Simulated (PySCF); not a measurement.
**Peak assignment**

Bonds (- single, = double, # triple, : aromatic): C1=C2 1.333 Å, C2-C3 1.416 Å, C3#N4 1.147 Å, C2-C5 1.495 Å, C5-Si6 1.918 Å, Si6-Cl7 2.012 Å. C1 carries H8, H9; C5 carries H10, H11; Si6 carries H12, H13. H8 is cis to C3; H9 is trans to C3.

One conformer, relativity neglected, one averaged value for each set of equivalent atoms, in vacuum. Coordinates at the GFN2-xTB level; shielding tensors at PBE0/pcSseg-1 (GIAO); PySCF.

References, each an isolated molecule treated in the same way: $^{13}$C (σ = 186.93 ppm), $^{1}$H (σ = 31.72 ppm) vs TMS.

Q: Assign these signals to the numbered atoms. $^{13}$C{$^{1}$H} NMR (computed): δ 139.8, 123.6, 123.6, 30.0.

A: 
```tsv
δ (ppm)	atoms	environment	reason
139.8	C1	terminal =CH2 carbon	the olefinic region
123.6	C3	nitrile carbon	this is the usual window of a C≡N carbon, which has no attached hydrogen
123.6	C2	fully substituted alkene carbon	as expected for a trigonal carbon in a double bond
30.0	C5	allylic sp3 CH2 bonded to Si	–
```

C3 and C2 lie closer than the usual error of such a calculation, so a measured spectrum could show them in the other order.

Q: Assign these signals to the numbered atoms. $^{1}$H NMR (300 MHz, computed): δ 6.25 (br s, 1H), 6.04 (br s, 1H), 5.15 (t, 2H), 2.02 (t, 2H).

A: 
```tsv
δ (ppm)	atoms	environment	reason
6.25	H8	hydrogen on a terminal =CH2 carbon	a vinylic proton, deshielded by the sp2 carbon and the C=C anisotropy
6.04	H9	hydrogen on a terminal =CH2 carbon	–
5.15	H12/H13	hydrogen on a silicon bonded to C, Cl	–
2.02	H10/H11	hydrogen on an allylic sp3 CH2 bonded to Si	allylic position
```

Shifts are as computed. Against solution values, carbons near 30 ppm lie about +3 ppm off and those near 130 ppm about +5 ppm. Of 1211 compounds with measured shifts, 218 miss one by over three times the rms of a fit or turn the order of signals round; such compounds aren't used in these exercises. Multiplicities follow the n + 1 count of equivalent neighbours, as no J values were calculated; m marks all less simple cases, F and P coupling included.

Time and hardware: the PBE0/pcSseg-1 NMR shielding run behind this (13 atoms in its input) took 21 s of wall time on one thread of Arm Neoverse V2, with a peak memory of 0.74 GiB. The host was shared, so the time is rough.
